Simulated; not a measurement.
Values are calculated unless marked as measured or tabulated.
Question: Orbital eigenvalues (eV) of the rutherfordium ion Rf9+, [Rn] 5f9, of relativity; Dirac values are averaged over j with weights 2j + 1. Spin-unpolarised spherical Kohn-Sham, LDA (Slater exchange, Perdew-Wang correlation), point nucleus unless stated (finite: rms radius 5.9532 fm), a radial shooting solver on a logarithmic mesh with Libxc functionals. A level marked "c x" has the speed of light scaled by that factor and shares open shells by 2j + 1; other Dirac levels either fill j = l - 1/2 first or share by 2j + 1.

shell       non-rel.
4s           -1779.7
4p           -1621.3
4d           -1323.6
4f           -905.90
5s           -515.60
5p           -448.68
5d           -328.12
5f           -177.83
6s           -176.06
6p           -152.81
6d (empty)   -114.14
7s (empty)   -85.872

Give the values at the level "Dirac, low j first".

Answer: 
shell       Dirac, low j first  change of magnitude (%)
4s                     -2362.9                   +32.77
4p                     -1835.8                   +13.23
4d                     -1308.2                    -1.16
4f                     -839.66                    -7.31
5s                     -677.41                   +31.38
5p                     -501.91                   +11.86
5d                     -319.00                    -2.78
5f                     -161.28                    -9.31
6s                     -213.28                   +21.14
6p                     -163.00                    +6.67
6d (empty)             -111.19                    -2.59
7s (empty)             -97.689                   +13.76

Of two timed runs behind this, the shorter took 0.18 s of wall time and the longer 0.28 s, on one thread (processor not recorded).
